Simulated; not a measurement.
Values are calculated unless marked as measured or tabulated.
Ba3+, 53 electrons, occupied as [Kr] 4d10 5s2 5p5 (the NIST ground configuration).

Code: a radial shooting solver on a logarithmic mesh with Libxc functionals. Model: Dirac Kohn-Sham, exchange-only LDA, spin-unpolarised, spherical densities, finite nucleus; open shells fill j = l - 1/2 first; Fermi nuclear charge, rms radius 4.8378 fm.

Energy parts (eV):
| part | energy |
|---|---|
| total | -221107.95 |
| kinetic | 236073.20 |
| electron-nucleus | -536804.48 |
| Hartree | 84678.98 |
| exchange | -5055.65 |

Orbitals (lengths in bohr, moments of r in powers of bohr):
1s1/2: occ. 2; eigenvalue (eV) -37209.57; <r^2> 0.0008899; <r^4> 2.080e-06
2s1/2: occ. 2; eigenvalue (eV) -5900.058; <r^2> 0.01417; <r^4> 0.0003468
2p1/2: occ. 2; eigenvalue (eV) -5561.943; <r^2> 0.01042; <r^4> 0.0002192
2p3/2: occ. 4; eigenvalue (eV) -5180.731; <r^2> 0.01169; <r^4> 0.0002689
3s1/2: occ. 2; eigenvalue (eV) -1263.656; <r^2> 0.09762; <r^4> 0.01447
3p1/2: occ. 2; eigenvalue (eV) -1121.392; <r^2> 0.09232; <r^4> 0.01357
3p3/2: occ. 4; eigenvalue (eV) -1047.754; <r^2> 0.1001; <r^4> 0.01587
3d3/2: occ. 4; eigenvalue (eV) -797.0792; <r^2> 0.08273; <r^4> 0.01242
3d5/2: occ. 6; eigenvalue (eV) -781.3642; <r^2> 0.08495; <r^4> 0.01304
4s1/2: occ. 2; eigenvalue (eV) -266.6606; <r^2> 0.5134; <r^4> 0.3850
4p1/2: occ. 2; eigenvalue (eV) -214.9267; <r^2> 0.5530; <r^4> 0.4600
4p3/2: occ. 4; eigenvalue (eV) -199.4425; <r^2> 0.5974; <r^4> 0.5368
4d3/2: occ. 4; eigenvalue (eV) -114.7679; <r^2> 0.7334; <r^4> 0.8840
4d5/2: occ. 6; eigenvalue (eV) -112.1358; <r^2> 0.7519; <r^4> 0.9293
4f5/2: occ. 0; eigenvalue (eV) -21.1318; <r^2> 2.226; <r^4> 12.64
4f7/2: occ. 0; eigenvalue (eV) -20.9276; <r^2> 2.267; <r^4> 13.11
5s1/2: occ. 2; eigenvalue (eV) -56.3806; <r^2> 2.888; <r^4> 12.12
5p1/2: occ. 2; eigenvalue (eV) -42.3806; <r^2> 3.613; <r^4> 19.43
5p3/2: occ. 3; eigenvalue (eV) -40.0549; <r^2> 3.907; <r^4> 22.68
5d3/2: occ. 0; eigenvalue (eV) -21.3505; <r^2> 7.182; <r^4> 80.40
5d5/2: occ. 0; eigenvalue (eV) -21.0995; <r^2> 7.337; <r^4> 83.77
6s1/2: occ. 0; eigenvalue (eV) -18.8316; <r^2> 14.13; <r^4> 279.3
6p1/2: occ. 0; eigenvalue (eV) -15.0010; <r^2> 18.58; <r^4> 486.6
6p3/2: occ. 0; eigenvalue (eV) -14.4985; <r^2> 19.76; <r^4> 549.1

The highest occupied level is 5p3/2 at -40.055 eV. Summed over all electrons, <r^2> = 38.41 bohr^2, which gives a Langevin (diamagnetic) susceptibility term of -30.4 x 10^-6 cm^3/mol. The electron density at the nucleus is 3.214e+05 e/bohr^3.

The run behind this took 0.15 s (wall time) on one thread (processor not recorded).
